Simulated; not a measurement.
Exchange energies: the exact (Fock) value of the Kohn-Sham orbitals and density-functional approximations, in hartree. Species: In3+ [Kr] 4d10; B4+ 1s1; Po16+ [Xe] 4f14. Calculated with a radial shooting solver on a logarithmic mesh with Libxc functionals: non-relativistic Kohn-Sham, PBE, spin-polarised, spherical densities, point nucleus. Every spin shell is full or empty, so the densities are truly spherical. Functionals are evaluated on that one density, not self-consistently.

functional      In3+       B4+     Po16+
exact       -153.158  -1.55628  -361.492
LDA          -145.59   -1.3355   -347.71
B88          -153.14   -1.5439   -361.74
PBEsol       -149.61   -1.4587   -355.01
RPBE         -152.76   -1.5513   -360.72
PW86         -152.81   -1.5522   -360.11
WC           -151.76   -1.4945   -359.22
AM05         -146.13   -1.3854   -348.49
EV93         -152.71   -1.6156   -359.78
APBE         -153.58   -1.5490   -362.37
TPSS         -152.69   -1.5570   -359.92
revTPSS      -151.72   -1.5568   -358.21
MVS          -153.27   -1.5570   -361.70

Time and hardware: 3 timed runs behind this needed 0.06 to 0.29 s of wall time each, on one thread (processor not recorded).
